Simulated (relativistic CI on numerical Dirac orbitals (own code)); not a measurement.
## Energy levels of Bh18+

These numbers are calculated, not measured: Dirac-Coulomb-Breit CI, KLI orbitals optimised for each configuration, a model potential for QED, unscaled Slater integrals (own radial code, finite nucleus).

Configuration list (outside the closed core [Xe] 4f14 5d10): 5f8.6s2.6p, 5f10.6s, 5f8.6s2.7s, 5f8.6s2.8s. The list is cut by size and lacks configurations that can hold low levels.

| No. | Configuration | Term | J | E (eV) | % | Next component (%) | jj configuration (%) |
| --- | --- | --- | --- | --- | --- | --- | --- |
| 1 | 5f8.6s2.6p | 6F° | 11/2 | 0.0000 | 25 | 20 8D° | 5f7/2^2 6p1/2 (59) |
| 2 | 5f8.6s2.6p | 6G° | 13/2 | 1.0588 | 32 | 21 4H° | 5f7/2^2 6p1/2 (64) |
| 3 | 5f8.6s2.6p | 4D° | 7/2 | 1.0776 | 16 | 16 6D° | 5f7/2^2 6p1/2 (71) |
| 4 | 5f8.6s2.6p | 4F° | 9/2 | 1.7946 | 21 | 11 6F° | 5f7/2^2 6p1/2 (69) |
| 5 | 5f8.6s2.6p | 8F° | 9/2 | 2.4397 | 21 | 18 8D° | 5f5/2^5 5f7/2^3 6p1/2 (66) |
| 6 | 5f8.6s2.6p | 4P° | 3/2 | 2.8193 | 15 | 15 6D° | 5f7/2^2 6p1/2 (58) |
| 7 | 5f8.6s2.6p | 8G° | 5/2 | 3.1115 | 22 | 21 6F° | 5f5/2^5 5f7/2^3 6p1/2 (41) |
| 8 | 5f8.6s2.6p | 6G° | 11/2 | 3.6030 | 17 | 12 8G° | 5f5/2^5 5f7/2^3 6p1/2 (51) |
| 9 | 5f8.6s2.6p | 6D° | 5/2 | 3.7766 | 22 | 16 8F° | 5f5/2^5 5f7/2^3 6p1/2 (53) |
| 10 | 5f8.6s2.6p | 6F° | 1/2 | 4.1550 | 36 | 33 8G° | 5f5/2^5 5f7/2^3 6p1/2 (48) |
| 11 | 5f8.6s2.6p | 8G° | 7/2 | 4.2495 | 21 | 18 6F° | 5f5/2^5 5f7/2^3 6p1/2 (67) |
| 12 | 5f8.6s2.6p | 4L° | 13/2 | 4.9435 | 14 | 13 6G° | 5f5/2^5 5f7/2^3 6p1/2 (60) |
| 13 | 5f8.6s2.6p | 6F° | 11/2 | 5.0779 | 18 | 15 8D° | 5f5/2^5 5f7/2^3 6p1/2 (66) |
| 14 | 5f8.6s2.6p | 6F° | 3/2 | 5.1212 | 26 | 22 8G° | 5f5/2^5 5f7/2^3 6p1/2 (62) |
| 15 | 5f8.6s2.6p | 6D° | 1/2 | 5.3298 | 38 | 22 8F° | 5f5/2^5 5f7/2^3 6p1/2 (50) |
| 16 | 5f8.6s2.6p | 8F° | 7/2 | 5.9270 | 18 | 14 6D° | 5f5/2^5 5f7/2^3 6p1/2 (39) |
| 17 | 5f8.6s2.6p | 4I° | 9/2 | 5.9620 | 16 | 12 4H° | 5f5/2^5 5f7/2^3 6p1/2 (68) |
| 18 | 5f8.6s2.6p | 4I° | 15/2 | 6.3736 | 17 | 15 4K° | 5f5/2^5 5f7/2^3 6p1/2 (92) |
| 19 | 5f8.6s2.6p | 4L° | 19/2 | 6.5274 | 25 | 21 6K° | 5f5/2^5 5f7/2^3 6p1/2 (85) |
| 20 | 5f8.6s2.6p | 4M° | 21/2 | 6.5927 | 34 | 19 2N° | 5f5/2^5 5f7/2^3 6p1/2 (88) |
| 21 | 5f8.6s2.6p | 6P° | 7/2 | 6.6881 | 19 | 13 6D° | 5f5/2^4 5f7/2^4 6p1/2 (47) |
| 22 | 5f8.6s2.6p | 4H° | 13/2 | 6.8360 | 17 | 14 4I° | 5f5/2^5 5f7/2^3 6p1/2 (86) |
| 23 | 5f8.6s2.6p | 4I° | 11/2 | 6.9418 | 13 | 13 6I° | 5f5/2^5 5f7/2^3 6p1/2 (76) |
| 24 | 5f8.6s2.6p | 4K° | 17/2 | 6.9574 | 16 | 14 6L° | 5f5/2^5 5f7/2^3 6p1/2 (82) |
| 25 | 5f8.6s2.6p | 6G° | 9/2 | 7.2705 | 14 | 13 4G° | 5f5/2^5 5f7/2^3 6p1/2 (79) |
| 26 | 5f8.6s2.6p | 4G° | 5/2 | 7.4884 | 29 | 26 6H° | 5f5/2^5 5f7/2^3 6p1/2 (69) |
| 27 | 5f8.6s2.6p | 4H° | 7/2 | 7.5386 | 19 | 14 4G° | 5f5/2^5 5f7/2^3 6p1/2 (72) |
| 28 | 5f8.6s2.6p | 8F° | 3/2 | 7.5463 | 22 | 21 6D° | 5f5/2^4 5f7/2^4 6p1/2 (57) |
| 29 | 5f8.6s2.6p | 4F° | 9/2 | 7.6341 | 17 | 13 4G° | 5f5/2^4 5f7/2^4 6p1/2 (47) |
| 30 | 5f8.6s2.6p | 4I° | 13/2 | 7.7253 | 15 | 14 4K° | 5f5/2^5 5f7/2^3 6p1/2 (74) |
| 31 | 5f8.6s2.6p | 4I° | 15/2 | 7.9400 | 23 | 16 2K° | 5f5/2^5 5f7/2^3 6p1/2 (87) |
| 32 | 5f8.6s2.6p | 4H° | 11/2 | 8.0639 | 17 | 16 4I° | 5f5/2^5 5f7/2^3 6p1/2 (88) |
| 33 | 5f8.6s2.6p | 4L° | 19/2 | 8.2525 | 28 | 14 2M° | 5f5/2^5 5f7/2^3 6p1/2 (81) |
| 34 | 5f8.6s2.6p | 4G° | 5/2 | 8.2531 | 16 | 12 4F° | 5f5/2^5 5f7/2^3 6p1/2 (55) |
| 35 | 5f8.6s2.6p | 6D° | 5/2 | 8.3604 | 20 | 19 6F° | 5f5/2^5 5f7/2^3 6p1/2 (42) |
| 36 | 5f8.6s2.6p | 4K° | 17/2 | 8.3690 | 25 | 17 4L° | 5f5/2^5 5f7/2^3 6p1/2 (83) |
| 37 | 5f8.6s2.6p | 4G° | 9/2 | 8.4404 | 16 | 13 4F° | 5f5/2^5 5f7/2^3 6p1/2 (69) |
| 38 | 5f8.6s2.6p | 6F° | 7/2 | 8.4552 | 18 | 15 6G° | 5f5/2^5 5f7/2^3 6p1/2 (64) |
| 39 | 5f8.6s2.6p | 4G° | 11/2 | 8.5104 | 16 | 13 4K° | 5f5/2^4 5f7/2^4 6p1/2 (53) |
| 40 | 5f8.6s2.6p | 6P° | 3/2 | 8.6344 | 22 | 20 6D° | 5f5/2^5 5f7/2^3 6p1/2 (77) |
| 41 | 5f8.6s2.6p | 4G° | 5/2 | 8.6839 | 15 | 15 4F° | 5f5/2^5 5f7/2^3 6p1/2 (66) |
| 42 | 5f8.6s2.6p | 4H° | 11/2 | 8.6906 | 19 | 15 4G° | 5f5/2^5 5f7/2^3 6p1/2 (80) |
| 43 | 5f8.6s2.6p | 4K° | 15/2 | 8.7236 | 20 | 16 4I° | 5f5/2^5 5f7/2^3 6p1/2 (70) |
| 44 | 5f8.6s2.6p | 6G° | 13/2 | 8.9496 | 16 | 14 4H° | 5f5/2^4 5f7/2^4 6p1/2 (64) |
| 45 | 5f8.6s2.6p | 4F° | 3/2 | 9.0795 | 37 | 22 6G° | 5f5/2^5 5f7/2^3 6p1/2 (71) |

Energies count from the lowest computed level; ° marks odd parity. Filled j subshells are mostly left out of the jj labels.

The mean weight of the leading LS term, summed over parents, in these 45 levels is 21 %, and that of the leading jj configuration (from the same eigenvectors) 67 %, so jj coupling describes them better and the LS labels are nominal.

At this charge energies of transitions that change n are usually good to better than 1 %, and those within a shell (Δn = 0) to a few per cent. Terms inside the open d or f shell come out 10 to 20 % too wide with unscaled integrals.

LS names give the leading component of a level, which can be under half, so a name can repeat, a term be missing and a line seem to break the LS rules.

The calculation behind this took 3.6 s of wall time on one thread (processor not recorded).
